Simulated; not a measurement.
Reactions of `N[SiH2]S[SiH](N)F`.

Program: an electronic-structure code. Geometries: PBE0-D4/def2-TZVP. ΔE: electronic, gas phase. CBS: MP2 limit from def2 TZ/QZ plus the TZ coupled-cluster correction, frozen cores. This one scheme is used for every species. DFT in def2-TZVPP. def2 core potentials past Kr. For Se, Sn outer-core shells are correlated without core-valence functions, which leaves a few kJ/mol of doubt a bond. Scalar relativity is left out up to krypton. One conformer a species, not always the lowest.

```csv
reaction,PBE0-D4 (eV),HF/CBS(def2) (eV)
`N[SiH2]S[SiH](N)F` + SiH₄ → `N[SiH2][SiH3]` + `N[SiH](F)S`,0.80,0.81
`N[SiH2]S[SiH](N)F` + `N[SiH2]N` → `N[SiH2]N[SiH](N)F` + `N[SiH2]S`,0.01,-0.20
`N[SiH2]S[SiH](N)F` + `CS[SiH3]` → `CS[SiH](N)F` + `N[SiH2]S[SiH3]`,0.05,-0.03
`N[SiH2]S[SiH](N)F` + `C[NH][AlH][F]` → `N[SiH2][NH][AlH][F]` + `CS[SiH](N)F`,-0.15,-0.38
`N[SiH2]S[SiH](N)F` + `[OH][SnH3]` → `N[SiH2][O][SnH3]` + `N[SiH](F)S`,-0.44,-0.83
`N[SiH2]S[SiH](N)F` + silanol → `N[SiH2]O[SiH3]` + `N[SiH](F)S`,-0.41,-0.87
`N[SiH2]S[SiH](N)F` + `C[Se][SiH](O)F` → `N[SiH2]S[Si](N)(F)F` + `C[Se][SiH2]O`,0.02,-0.07
`N[SiH2]S[SiH](N)F` + H–F → `N[SiH](F)F` + `N[SiH2]S`,-0.68,-1.23
`N[SiH2]S[SiH](N)F` + `NCN` → `NCN[SiH2]N` + `N[SiH](F)S`,0.21,-0.03
`N[SiH2]S[SiH](N)F` + `N[SiH2][Si](N)(O)O` → `N[SiH](F)[Si](N)(O)O` + `N[SiH2]S[SiH2]N`,-0.03,-0.03
```

Q: Give the CCSD(T)/CBS values in the same order. (Best estimate.)

A: The calculation gave: 0.86, -0.07, 0.03, -0.26, -0.59, -0.53, 0.01, -0.79, 0.13, -0.03 eV.

Largest T1 diagnostic: 0.014, for `[OH][SnH3]`.

Wall times of runs on species here (2 to 14 atoms): PBE0-D4/def2-TZVPP single point (26 runs), 0.15 to 7.5 s each on 2 to 4 threads, plus one NVIDIA H100 GPU for 6 of the runs; PBE0-D4/def2-TZVP vibrational analysis (12 runs), 1.2 s to 2.2 min each on 2 to 4 threads. They ran on various AMD EPYC and Arm Neoverse processors (where recorded). Some hosts and some GPUs were shared with other jobs. The program was a development build.
